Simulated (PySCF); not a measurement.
Someone meant to run WB97X/6-31G run with PySCF on C₄H₉NaO, triplet, at the geometry of the source list (a higher spin typed on purpose: for a closed-shell molecule this is an excited state).

Input for PySCF:
```python
from pyscf import gto, scf, dft

mol = gto.Mole()
mol.atom = '''
    Na    1.75540000    2.12710000    1.42110000
    O     0.33980000    0.98330000    1.23090000
    C    -0.00320000    0.13190000    0.22460000
    C     1.09250000   -0.92960000   -0.01160000
    C    -1.31440000   -0.60360000    0.59010000
    C    -0.23230000    0.89090000   -1.10010000
    H     0.79550000   -1.64270000   -0.77630000
    H     1.27870000   -1.46100000    0.91880000
    H     2.01770000   -0.43470000   -0.32360000
    H    -1.16720000   -1.15260000    1.51560000
    H    -1.61260000   -1.29120000   -0.19690000
    H    -2.09990000    0.12920000    0.74920000
    H     0.69920000    1.37720000   -1.40690000
    H    -0.98950000    1.65590000   -0.94480000
    H    -0.55990000    0.22000000   -1.89000000
'''
mol.basis = '6-31g'
mol.spin = 2
mol.verbose = 4
mol.build()

mf = dft.UKS(mol)
mf.xc = 'wb97x'
mf.max_cycle = 3
mf.kernel()
mf.analyze()
```

What the program printed (banner, timings and long lists left out):

```
spin_pop of  10 H 2s        0.00020
spin_pop of  11 H 1s       -0.00146
spin_pop of  11 H 2s        0.00025
spin_pop of  12 H 1s        0.00980
spin_pop of  12 H 2s        0.00048
spin_pop of  13 H 1s       -0.00028
spin_pop of  13 H 2s        0.00016
spin_pop of  14 H 1s        0.00167
spin_pop of  14 H 2s        0.00010
 ** Mulliken Spin Density (per atom)  **
spin density of  0 Na =      0.94577
spin density of  1 O =      0.67069
spin density of  2 C =      0.05034
spin density of  3 C =      0.05354
spin density of  4 C =      0.19719
spin density of  5 C =      0.05708
spin density of  6 H =      0.00171
spin density of  7 H =      0.00021
spin density of  8 H =      0.01028
spin density of  9 H =     -0.00090
spin density of  10 H =      0.00337
spin density of  11 H =     -0.00120
spin density of  12 H =      0.01028
spin density of  13 H =     -0.00012
spin density of  14 H =      0.00176
 ** Mulliken pop alpha/beta on meta-lowdin orthogonal AOs **
 ** Mulliken pop       alpha | beta **
In total            27.00000 | 25.00000
 ** Mulliken atomic charges   ( Nelec_alpha | Nelec_beta ) **
charge of  0Na =     -0.04139  (     5.99358      5.04781 )
charge of  1O =     -0.39641  (     4.53355      3.86286 )
charge of  2C =      0.19290  (     2.92872      2.87838 )
charge of  3C =     -0.31483  (     3.18419      3.13064 )
charge of  4C =     -0.28808  (     3.24263      3.04545 )
charge of  5C =     -0.31426  (     3.18567      3.12859 )
charge of  6H =      0.11289  (     0.44441      0.44270 )
charge of  7H =      0.12583  (     0.43719      0.43698 )
charge of  8H =      0.12796  (     0.44116      0.43088 )
charge of  9H =      0.14524  (     0.42693      0.42783 )
charge of  10H =      0.13696  (     0.43321      0.42984 )
charge of  11H =      0.14511  (     0.42684      0.42805 )
charge of  12H =      0.12844  (     0.44092      0.43064 )
charge of  13H =      0.12614  (     0.43687      0.43699 )
charge of  14H =      0.11352  (     0.44412      0.44236 )
Dipole moment(X, Y, Z, Debye): -4.89152, -5.06527, -2.53288
```

Question: Why isn't this the intended calculation, and what should change?

Answer: max_cycle is too small for the SCF. The run doesn't converge: `SCF not converged.`. Mend: leave the default of 50.
```diff
 mf.xc = 'wb97x'
-mf.max_cycle = 3
 mf.kernel()
```
The mended run converges to -395.10670 Eh.
